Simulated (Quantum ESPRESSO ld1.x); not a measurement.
Task: At2+, configuration [Hg] 6p3. Method: Dirac Kohn-Sham, HCTH/120, spin-unpolarised, spherical densities, point nucleus; open shells fill j = l - 1/2 first; computed with ld1.x of Quantum ESPRESSO 7.5. Some entries of the table are withheld. Estimate them.

orbital,occ.,eigenvalue (eV),r(max) (bohr),<r> (bohr)
1s1/2,2,(1),0.009293,0.01528
2s1/2,2,-17372.7,0.05454,0.06356
2p1/2,2,-16707.9,0.03964,(2)
2p3/2,4,-14108.1,0.04771,(3)
3s1/2,2,(4),0.1535,0.1652
3p1/2,2,-3954.68,0.1427,0.1559
3p3/2,4,-3368.16,0.1590,0.1728
3d3/2,4,-2879.93,0.1230,0.1497
3d5/2,6,-2756.37,0.1273,0.1547
4s1/2,2,-1017.51,0.3438,0.3628
4p1/2,2,-885.590,(5),0.3629
4p3/2,4,-738.780,(6),0.3980
4d3/2,4,-525.226,(7),0.3994
4d5/2,6,-497.789,(8),0.4104
4f5/2,6,-218.851,0.3245,0.4136
4f7/2,8,-212.297,0.3289,0.4194
5s1/2,2,-205.463,0.7360,0.7878
5p1/2,2,(9),0.7662,0.8327
5p3/2,4,(10),0.8406,0.9181
5d3/2,4,-60.9171,0.9465,1.094
5d5/2,6,-56.9268,0.9742,1.130
6s1/2,2,-36.8396,1.691,1.885
6p1/2,2,-25.5510,1.913,2.182
6p3/2,1,-21.7696,2.134,2.436

Result: 
(1) 1s1/2 eigenvalue (eV): -95754.4
(2) 2p1/2 <r> (bohr): 0.05196
(3) 2p3/2 <r> (bohr): 0.06125
(4) 3s1/2 eigenvalue (eV): -4255.41
(5) 4p1/2 r(max) (bohr): 0.3407
(6) 4p3/2 r(max) (bohr): 0.3732
(7) 4d3/2 r(max) (bohr): 0.3628
(8) 4d5/2 r(max) (bohr): 0.3725
(9) 5p1/2 eigenvalue (eV): -158.220
(10) 5p3/2 eigenvalue (eV): -128.140

The run behind this took 0.86 s (wall time) on one thread (processor not recorded).
